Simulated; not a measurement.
`C[O][Ga]([F])[F]` + CH₃NH₂ → `C[NH][Ga]([F])[F]` + CH₃OH at 600 K and 1 bar (ligand exchange at a Ga–O bond).

Calculated with an electronic-structure code (gas phase, PBE0-D4/def2-TZVP geometries, no zero-point term in ΔE). CCSD(T)/CBS adds triple-zeta CCSD(T) − MP2 to the extrapolated MP2 energy (def2 sets, frozen cores). This one scheme is used for every species. For Ga outer-core shells are correlated without core-valence functions, which leaves a few kJ/mol of doubt a bond. Scalar relativity is left out up to krypton. Each species was taken in one conformer, which may not be the lowest.

```
            species  CCSD(T)/CBS energy (Eh)  H − E (kJ/mol)  S (J/(mol·K))
 `C[O][Ga]([F])[F]`              -2238.65049           175.8          436.9
             CH₃NH₂                -95.75281           199.3          283.8
`C[NH][Ga]([F])[F]`              -2218.78622           211.5          441.9
              CH₃OH               -115.61712           163.6          277.3
```

H − E and S are ideal-gas, rigid-rotor, harmonic terms from PBE0-D4/def2-TZVP, for one conformer and one mirror image of each species. 1 Eh = 2625.50 kJ/mol, R = 8.31446 J/(mol·K).

Task: By hand: ΔE, ΔH, ΔS and ΔG.

Result: ΔE = (-2218.78622) + (-115.61712) − (-2238.65049) − (-95.75281) = -0.00004 Eh = -0.1 kJ/mol. Δ(H − E) = 211.5 + 163.6 − 175.8 − 199.3 = 0.0, so ΔH = -0.1 kJ/mol. ΔS = 441.9 + 277.3 − 436.9 − 283.8 = -1.5 J/(mol·K). ΔG = -0.1 − 600 × (-1.5)/1000 = 0.8 kJ/mol.

Task: By hand: the equilibrium constant, and the temperature at which ΔG would vanish if ΔH and ΔS stayed fixed.

Result: log₁₀ K = −ΔG/(RT ln 10) = -0.1. ΔG = 0 at ΔH/ΔS = 67 K, though so small a ΔH makes that figure unsure.

TΔS isn't small against ΔH here. The sign of ΔG lies within the doubt. A doubt of 5 kJ/mol in ΔE shifts log₁₀ K by 0.4 here. Other conformers and mirror images would add mixing entropy, several J/(mol·K) or more a flexible species. Modes under 60 cm⁻¹, often nearly free rotors, make the harmonic entropy too high. These are equilibria of isolated gas molecules and say nothing of rates. Largest T1 diagnostic: 0.014 (customary marks: 0.02 for closed shells, 0.045 for open ones).

Wall times of runs on species here (6 to 9 atoms): PBE0-D4/def2-TZVP relaxation (4 runs), 4.4 s to 2 min each; PBE0-D4/def2-TZVP vibrational analysis (4 runs), 25 s to 5.2 min each. They ran on 2 to 4 threads of Arm Neoverse V1 (where recorded). Some hosts were shared with other jobs. The program was a development build.
